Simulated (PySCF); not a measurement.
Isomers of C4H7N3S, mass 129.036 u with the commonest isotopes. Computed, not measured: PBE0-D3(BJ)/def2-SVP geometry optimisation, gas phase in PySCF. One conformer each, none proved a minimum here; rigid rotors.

Task: Order these by rotational constant B, smallest first.
A. `CN(C)c1cnns1`
B. `[CH3:1][S:2][c:3]1[cH:4][n:5][n:6]([CH3:7])[n:8]1` with C1–S2–C3–C4 179°
C. `[CH3:1][S:2][c:3]1[n:4][n:5][cH:6][n:7]1[CH3:8]` with C1–S2–C3–N4 -2°

Result: B (1144 MHz), A (1440 MHz), C (1509 MHz).

Task: Order these by dipole moment, largest first.
A. `CN(C)c1cnns1`
B. `[CH3:1][S:2][c:3]1[cH:4][n:5][n:6]([CH3:7])[n:8]1` with C1–S2–C3–C4 179°
C. `[CH3:1][S:2][c:3]1[n:4][n:5][cH:6][n:7]1[CH3:8]` with C1–S2–C3–N4 -2°

Result: A (6.12 D), C (4.43 D), B (1.91 D).

Task: Order these by rotational constant A, largest first.
A. `[CH3:1][S:2][c:3]1[cH:4][n:5][n:6]([CH3:7])[n:8]1` with C1–S2–C3–C4 179°
B. `CN(C)c1cnns1`
C. `[CH3:1][S:2][c:3]1[n:4][n:5][cH:6][n:7]1[CH3:8]` with C1–S2–C3–N4 -2°

Result: A (4150 MHz), B (3504 MHz), C (3067 MHz).

| SMILES | point group | Ia (u·Å²) | Ib (u·Å²) | Ic (u·Å²) | κ | μa (D) | μb (D) | μc (D) |
| --- | --- | --- | --- | --- | --- | --- | --- | --- |
| CSc1cnn(C)n1 | near Cs | 121.78 | 441.83 | 557.13 | -0.85 | 0.65 | 1.80 | 0.02 |
| CN(C)c1cnns1 | C1 | 144.22 | 350.96 | 487.90 | -0.67 | 6.11 | 0.34 | 0.09 |
| CSc1nncn1C | – | 164.78 | 334.84 | 493.07 | -0.53 | 0.01 | 4.43 | 0.10 |

Timing: 3 timed runs behind this (PBE0-D3(BJ)/def2-SVP geometry optimisation; inputs of 15 atoms) needed 74 s to 2.4 min of wall time each, on one thread of various AMD EPYC, Arm Neoverse and Intel Xeon processors. The hosts were shared, so the times are rough.
